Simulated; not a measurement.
CH6BFOSSi can be A, `C[Si](O)(S)BF`, or B, `FCOB[SiH2]S`.

Calculated with an electronic-structure code (gas phase, PBE0-D4/def2-TZVP geometries, no zero-point term in ΔE). CCSD(T)/CBS is the MP2 limit (def2-TZVPP, def2-QZVPP) plus CCSD(T) − MP2 in def2-TZVPP, frozen cores. Functionals use def2-TZVPP. B3LYP here is the variant with VWN-RPA as its local correlation; programs differ in this. One conformer a species, not always the lowest.

Q: Which is lower in electronic energy at CCSD(T)/CBS, and by how much? (An estimate is asked.)

A: The calculation gave: A, by 251.6 kJ/mol.

Q: Give E(B) − E(A) in kJ/mol with CCSD/def2-TZVPP, ωB97M-V, B2PLYP, r2SCAN-D4, CCSD(T)/def2-TZVPP, B3LYP-D4, PBE-D4. (An estimate is asked.)

A: Computed: CCSD/def2-TZVPP 243.9, ωB97M-V 246.5, B2PLYP 243.9, r2SCAN-D4 247.8, CCSD(T)/def2-TZVPP 243.9, B3LYP-D4 241.6, PBE-D4 235.6. None reverses the order clearly.

Largest T1 diagnostic: 0.013.

From PBE to PBE0 (25 % exact exchange), in def2-TZVPP and without D4, E(B) − E(A) moves by +5.5 kJ/mol. The D4 term adds +7.0 kJ/mol with B3LYP and +3.7 kJ/mol with PBE0; it sums over pairs of atoms, weighted by their polarisabilities, and B3LYP, whose exchange is more repulsive, gets the larger term.

Wall-clock times of runs on species here (12 atoms): PBE-D4/def2-TZVPP single point (2 runs), 1.9 to 2 s each; PBE0-D4/def2-TZVP relaxation (2 runs), 25 to 43 s each. They ran on one NVIDIA H100 GPU, with 2 threads of AMD EPYC 7R13. The hosts and some GPUs were shared, and the program was a development build.
